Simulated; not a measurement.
SnH2Me(vinyl) (C3H8Sn). The state is a singlet with charge 0. Geometry r2SCAN-D4/def2-SVP.

```xyz
12

C     0.364   -2.065   -0.637
C    -0.590    1.309   -0.226
C    -1.229    1.950    0.762
Sn    0.958   -0.135    0.125
H     2.412    0.356   -0.652
H     1.204   -0.205    1.825
H     1.155   -2.807   -0.457
H     0.178   -2.000   -1.719
H    -0.558   -2.396   -0.137
H    -0.878    1.530   -1.264
H    -0.993    1.782    1.821
H    -2.024    2.681    0.561
```

In the def2 sets Sn takes a core potential; there is no spin–orbit coupling. Another isomer (singlet) lies 0.03 eV lower at PBE-D4/def2-SVP; other spin states weren't run for this one.

Problem. Estimate the orbital energies around the gap (eV) with PBE-D4/def2-SVP, PBE-D4/def2-TZVP, r2SCAN-D4/def2-TZVP, r2SCANh-D4/def2-TZVP, PBE0-D4/def2-TZVP.

Solution. 
```csv
orbital,PBE-D4/def2-SVP,PBE-D4/def2-TZVP,r2SCAN-D4/def2-TZVP,r2SCANh-D4/def2-TZVP,PBE0-D4/def2-TZVP
HOMO−5,-9.66,-9.76,-10.14,-10.70,-11.29
HOMO−4,-9.37,-9.48,-9.86,-10.42,-11.02
HOMO−3,-7.49,-7.58,-7.89,-8.34,-8.82
HOMO−2,-7.26,-7.34,-7.61,-8.05,-8.54
HOMO−1,-6.79,-6.86,-7.10,-7.55,-8.07
HOMO,-6.46,-6.56,-6.77,-7.19,-7.67
LUMO,-1.09,-1.29,-1.07,-0.71,-0.31
LUMO+1,0.33,-0.17,0.30,0.58,0.61
LUMO+2,0.40,-0.02,0.44,0.69,0.74
LUMO+3,0.77,0.37,0.80,1.06,1.24
LUMO+4,1.24,0.91,1.37,1.64,1.64
LUMO+5,1.82,1.20,2.03,2.22,2.00
```

Wall-clock times with 12 atoms in the input: PBE-D4/def2-SVP single point, 0.9 s; PBE-D4/def2-TZVP single point, 2.1 s; PBE0-D4/def2-TZVP single point, 2.5 s; r2SCAN-D4/def2-TZVP single point, 3.2 s; r2SCANh-D4/def2-TZVP single point, 3.6 s. They ran on 2 threads of AMD EPYC 9R14. This isn't a like-for-like benchmark. The hosts were shared, so the times are rough. The program was a development build.
